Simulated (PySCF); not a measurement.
The PySCF input:
```python
from pyscf import gto, scf, dft

mol = gto.M(
    atom='''
F     1.396600   -0.293400   -1.026600
C     0.764800   -0.070200    0.119500
F     1.255500    1.039000    0.659300
F     1.016600   -1.082600    0.940700
C    -0.764800    0.070200   -0.119500
F    -1.016700    1.082700   -0.940600
F    -1.255500   -1.039000   -0.659400
F    -1.396600    0.293300    1.026600
''',
    basis='3-21g',
    charge=0,
    spin=0,
    verbose=3,
)

mf = dft.RKS(mol)
mf.xc = 'b3lyp'
mf.kernel()
mf.analyze()
```

Question: What HOMO-LUMO gap does PySCF with B3LYP/3-21G give?

Answer: 12.72 eV

Question: What total energy does B3LYP/3-21G give?

Answer: -18274.5589 eV

Question: Predict the nuclear repulsion energy from B3LYP/3-21G.

Answer: 462.2096 Eh

Question: Give the number of basis functions at the level B3LYP/3-21G.

Answer: 72

Question: What HOMO energy does B3LYP/3-21G give?

Answer: -10.26 eV
